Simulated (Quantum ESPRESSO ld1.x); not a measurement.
ld1.x (Quantum ESPRESSO 7.5) input

```
 &input
    zed=93.0,
    iswitch=1,
    rel=1,
    lsd=1,
    dft='PZ',
    config='[Rn] 5f3 7s1',
    verbosity='high',
    prefix='ld1',
    max_out_wfc=37,
    file_charge='ld1.rho',
 /
```

Command: `OMP_NUM_THREADS=1 ld1.x < ld1.in > ld1.out`

Output (excerpt):

```
     Program LD1 v.7.5 starts

     --------------------------- All-electron run ----------------------------

     scalar relativistic calculation

     atomic number is 93.00
     dft =PZ   lsd =1 sic =0 latt =0  beta=0.20 tr2=1.0E-14
     Exchange-correlation= PZ
                           (   1   1   0   0   0   0   0)
     mesh =2143 r(mesh) =  99.82319 a.u. xmin = -8.00 dx = 0.00800
     1 Ry =  13.60569312 eV, c = 137.03599908

     n l     nl                  e(Ry)          e(Ha)          e(eV)
     1 0     1S 1( 1.00)   -8758.986501101   -4379.493250551-119172.0824024
     2 0     2S 1( 1.00)   -1646.461606093    -823.230803046 -22401.2513513
     2 1     2P 1( 3.00)   -1362.518195799    -681.259097899 -18538.0044465
     3 0     3S 1( 1.00)    -418.922783396    -209.461391698  -5699.7348331
     3 1     3P 1( 3.00)    -340.374658736    -170.187329368  -4631.0331536
     4 0     4S 1( 1.00)    -109.126721626     -54.563360813  -1484.7446860
     4 1     4P 1( 3.00)     -83.490148263     -41.745074132  -1135.9413361
     3 2     3D 1( 5.00)    -273.539428928    -136.769714464  -3721.6935270
     5 0     5S 1( 1.00)     -26.233112226     -13.116556113   -356.9196746
     5 1     5P 1( 3.00)     -18.237753045      -9.118876523   -248.1372712
     4 2     4D 1( 5.00)     -58.161419781     -29.080709890   -791.3264291
     6 0     6S 1( 1.00)      -5.817157688      -2.908578844    -79.1464624
     5 2     5D 1( 5.00)      -9.949325767      -4.974662883   -135.3674732
     4 3     4F 1( 7.00)     -31.442091848     -15.721045924   -427.7914528
     6 1     6P 1( 3.00)      -3.799569438      -1.899784719    -51.6957758
     5 3     5F 1( 3.00)      -2.470566304      -1.235283152    -33.6137670
     7 0     7S 1( 1.00)      -1.829623151      -0.914811576    -24.8932911
     1 0     1S 2( 1.00)   -8758.985401317   -4379.492700658-119172.0674391
     2 0     2S 2( 1.00)   -1646.459777939    -823.229888969 -22401.2264780
     2 1     2P 2( 3.00)   -1362.516554344    -681.258277172 -18537.9821134
     3 0     3S 2( 1.00)    -418.899816053    -209.449908026  -5699.4223465
     3 1     3P 2( 3.00)    -340.350975395    -170.175487697  -4630.7109253
     4 0     4S 2( 1.00)    -109.109023341     -54.554511670  -1484.5038885
     4 1     4P 2( 3.00)     -83.473679097     -41.736839549  -1135.7172616
     3 2     3D 2( 5.00)    -273.520269795    -136.760134898  -3721.4328538
     5 0     5S 2( 1.00)     -26.154744520     -13.077372260   -355.8534276
     5 1     5P 2( 3.00)     -18.138209647      -9.069104823   -246.7829143
     4 2     4D 2( 5.00)     -58.143440600     -29.071720300   -791.0818099
     6 0     6S 2( 1.00)      -5.695282399      -2.847641199    -77.4882646
     5 2     5D 2( 5.00)      -9.828968700      -4.914484350   -133.7299318
     4 3     4F 2( 7.00)     -31.417215503     -15.708607752   -427.4529929
     6 1     6P 2( 3.00)      -3.697955493      -1.848977747    -50.3132476
     5 3     5F 2( 0.00)      -2.344170696      -1.172085348    -31.8940671
     7 0     7S 2( 0.00)      -1.745674787      -0.872837393    -23.7511154

     final scf error:  1.9E-15 reached in  28 iterations

     Etot =  -57502.946365 Ry,  -28751.473183 Ha, -782367.441912 eV
     Total magnetization:    4.00 Bohr mag.

     Ekin =   68023.706841 Ry,   34011.853421 Ha,  925509.680368 eV
     Encl = -145757.762987 Ry,  -72878.881494 Ha,-1983135.393501 eV
     Eh   =   21163.216492 Ry,   10581.608246 Ha,  287940.229082 eV
     Exc  =    -932.106711 Ry,    -466.053355 Ha,  -12681.957861 eV
```

Run on one thread of a shared host, so times are rough (Intel(R) Xeon(R) Processor @ 2.60GHz): 0.92 s of CPU time, 0.96 s wall, 28 iterations on 2143 mesh points.
